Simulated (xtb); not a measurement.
C$_{6}$H$_{13}$N$_{2}$, charge -1, singlet, from a rough starting geometry (a state made from the parent by changing its charge); GFN2-xTB in xtb 6.7.1.

Here is a job for xtb.
```
$ xtb mol.xyz --gfn 2 --chrg -1 --opt vtight --json

# file mol.xyz
21

C      3.00175881     0.17567083     0.52042848
C      1.64106713     0.32672795    -0.25997644
N      1.62869854     0.90180514    -1.44153833
N      0.62973780    -0.09638228     0.53405571
C     -0.73903802    -0.19798021     0.11730973
C     -1.05149168    -1.07578833    -1.07489108
C     -1.55134483    -0.84341350     1.38986038
C     -1.44255606     1.21319397    -0.03891355
H      3.44126684     1.23707331     0.38897744
H      3.64129253    -0.42006499    -0.09102576
H      2.83793689    -0.08107354     1.44724848
H      0.72817323     0.94259597    -1.92082988
H     -0.64115496    -0.58365056    -2.00787294
H     -0.58886071    -2.04710805    -0.95463163
H     -2.09569793    -1.19404546    -1.17342478
H     -1.24826412    -0.26134102     2.29360001
H     -2.56542775    -0.89939674     1.16515906
H     -1.08143090    -1.85185147     1.48250498
H     -0.85891081     1.76133703    -0.88560938
H     -2.44282838     1.13764700    -0.36314301
H     -1.34265957     1.86153864     0.79461865
```

**Question.** Predict the main parts of the log of this xtb run.

**Answer.** 
```
   ID    Z sym.   atoms
    1    6 C      1, 2, 5-8
    2    7 N      3, 4
    3    1 H      9-21

           -------------------------------------------------
          |                Calculation Setup                |
           -------------------------------------------------

           -------------------------------------------------
          |                 G F N 2 - x T B                 |
           -------------------------------------------------

          ...................................................
          :                      SETUP                      :
          :.................................................:
          :  # basis functions                  45          :
          :  # atomic orbitals                  45          :
          :  # shells                           29          :
          :  # electrons                        48          :
          :  max. iterations                   250          :
          :  Hamiltonian                  GFN2-xTB          :
          :  restarted?                      false          :
          :  GBSA solvation                  false          :
          :  PC potential                    false          :
          :  electronic temp.          300.0000000     K    :
          :  accuracy                    1.0000000          :
          :  -> integral cutoff          0.2500000E+02      :
          :  -> integral neglect         0.1000000E-07      :
          :  -> SCF convergence          0.1000000E-05 Eh   :
          :  -> wf. convergence          0.1000000E-03 e    :
          :  Broyden damping             0.4000000          :
          :  net charge                         -1          :
          :  unpaired electrons                  0          :
          ...................................................

 iter      E             dE          RMSdq      gap      omega  full diag
   1    -25.7487956 -0.257488E+02  0.302E+00    4.33       0.0  T
   2    -25.8049476 -0.561520E-01  0.150E+00    4.27       1.0  T
   3    -25.8056280 -0.680396E-03  0.763E-01    4.23       1.0  T
   4    -25.8056036  0.243591E-04  0.233E-01    4.27       1.0  T
   5    -25.8063836 -0.780018E-03  0.576E-02    4.24       1.0  T
   6    -25.8063839 -0.269347E-06  0.200E-02    4.24       1.1  T
   7    -25.8063853 -0.144373E-05  0.490E-03    4.24       4.5  T
   8    -25.8063855 -0.192374E-06  0.145E-03    4.24      15.0  T
   9    -25.8063855 -0.121191E-07  0.354E-04    4.24      61.7  T
  10    -25.8063855 -0.131543E-09  0.141E-04    4.24     154.9  T

   *** convergence criteria satisfied after 10 iterations ***

         :::::::::::::::::::::::::::::::::::::::::::::::::::::
         ::                     SUMMARY                     ::
         :::::::::::::::::::::::::::::::::::::::::::::::::::::
         :: total energy             -25.454616588731 Eh    ::
         :: gradient norm              0.230481221816 Eh/a0 ::
         :: HOMO-LUMO gap              4.237890074524 eV    ::
         ::.................................................::
         :: SCC energy               -25.806290009768 Eh    ::
         :: -> isotropic ES            0.163585235688 Eh    ::
         :: -> anisotropic ES          0.017351231108 Eh    ::
         :: -> anisotropic XC          0.020029268106 Eh    ::
         :: -> dispersion             -0.016177129445 Eh    ::
         :: repulsion energy           0.351673421037 Eh    ::
         :: add. restraining           0.000000000000 Eh    ::
         :: total charge              -1.000000000000 e     ::
         :::::::::::::::::::::::::::::::::::::::::::::::::::::

      -----------------------------------------------------------
     |                   =====================                   |
     |                        A N C O P T                        |
     |                   =====================                   |
     |               Approximate Normal Coordinate               |
[...]
 * total energy  :   -25.4917670 Eh     change       -0.1302244E-04 Eh
 * total energy  :   -25.4917736 Eh     change       -0.6576862E-05 Eh
 * total energy  :   -25.4917818 Eh     change       -0.8253498E-05 Eh
 * total energy  :   -25.4917841 Eh     change       -0.2328414E-05 Eh
 * total energy  :   -25.4917846 Eh     change       -0.4388481E-06 Eh
 * total energy  :   -25.4917849 Eh     change       -0.3364161E-06 Eh
 * total energy  :   -25.4917852 Eh     change       -0.2937105E-06 Eh
 * total energy  :   -25.4917855 Eh     change       -0.2951500E-06 Eh
 * total energy  :   -25.4917857 Eh     change       -0.1937076E-06 Eh
 * total energy  :   -25.4917856 Eh     change        0.5152635E-07 Eh
 * total energy  :   -25.4917858 Eh     change       -0.1187811E-06 Eh
 * total energy  :   -25.4917858 Eh     change       -0.4894706E-07 Eh
   *** GEOMETRY OPTIMIZATION CONVERGED AFTER 20 ITERATIONS ***
         :: total energy             -25.491785817651 Eh    ::
[...]
     2   6 C        2.807     0.175    24.232     8.065
     3   7 N        1.781    -0.544    35.772     8.858
     4   7 N        1.843    -0.480    33.752     8.610
     5   6 C        3.838     0.114    18.686     6.150
     6   6 C        3.755    -0.088    22.240     6.724
     7   6 C        3.765    -0.095    22.352     6.739
     8   6 C        3.755    -0.088    22.241     6.724
     9   1 H        0.925    -0.000     3.059     2.735
    10   1 H        0.924    -0.003     3.111     2.758
    11   1 H        0.925     0.006     2.954     2.688
    12   1 H        0.859     0.043     2.426     2.440
    13   1 H        0.925     0.022     2.710     2.574
    14   1 H        0.925     0.008     2.917     2.671
    15   1 H        0.924    -0.016     3.346     2.861
    16   1 H        0.925     0.018     2.764     2.600
    17   1 H        0.924    -0.010     3.234     2.812
    18   1 H        0.925     0.018     2.762     2.599
    19   1 H        0.925     0.022     2.710     2.574
    20   1 H        0.924    -0.016     3.346     2.861
    21   1 H        0.925     0.008     2.916     2.670

 Mol. C6AA /au·bohr⁶  :       3857.181773
 Mol. C8AA /au·bohr⁸  :      80499.690442
 Mol. α(0) /au        :         93.449429

Wiberg/Mayer (AO) data.
largest (>0.10) Wiberg bond orders for each atom

 ---------------------------------------------------------------------------
     #   Z sym  total        # sym  WBO       # sym  WBO       # sym  WBO
 ---------------------------------------------------------------------------
     1   6 C    3.989 --    11 H    0.990     9 H    0.986    10 H    0.983
                             2 C    0.970
     2   6 C    3.969 --     3 N    1.523     4 N    1.442     1 C    0.970
     3   7 N    2.802 --     2 C    1.523    12 H    0.960     4 N    0.253
     4   7 N    2.852 --     2 C    1.442     5 C    1.043     3 N    0.253
     5   6 C    3.982 --     4 N    1.043     7 C    0.980     6 C    0.968
                             8 C    0.968
     6   6 C    3.994 --    14 H    0.989    15 H    0.987    13 H    0.981
                             5 C    0.968
     7   6 C    3.995 --    16 H    0.989    18 H    0.989    17 H    0.988
                             5 C    0.980
     8   6 C    3.994 --    21 H    0.989    20 H    0.987    19 H    0.981
                             5 C    0.968
     9   1 H    1.000 --     1 C    0.986
    10   1 H    1.000 --     1 C    0.983
    11   1 H    1.000 --     1 C    0.990
    12   1 H    0.998 --     3 N    0.960
    13   1 H    1.000 --     6 C    0.981
    14   1 H    1.000 --     6 C    0.989
    15   1 H    0.999 --     6 C    0.987
    16   1 H    1.000 --     7 C    0.989
    17   1 H    1.000 --     7 C    0.988
    18   1 H    1.000 --     7 C    0.989
    19   1 H    1.000 --     8 C    0.981
    20   1 H    0.999 --     8 C    0.987
    21   1 H    1.000 --     8 C    0.989
 ---------------------------------------------------------------------------

Topologies differ in total number of bonds
Writing topology from bond orders to xtbtopo.mol

molecular dipole:
                 x           y           z       tot (Debye)
 q only:       -1.675      -0.578       0.718
   full:       -2.140      -0.597       0.579       5.835
molecular quadrupole (traceless):
                xx          xy          yy          xz          yz          zz
 q only:       -6.109      -4.067       4.725       4.788       3.177       1.385
  q+dip:       -5.934      -5.038       5.201       6.455       4.205       0.733
   full:       -5.942      -5.211       5.456       6.701       4.553       0.485

optimized geometry written to: xtbopt.xyz

           -------------------------------------------------
          | TOTAL ENERGY              -25.491785817651 Eh   |
          | GRADIENT NORM               0.000063102098 Eh/α |
          | HOMO-LUMO GAP               4.583529099730 eV   |
           -------------------------------------------------
```
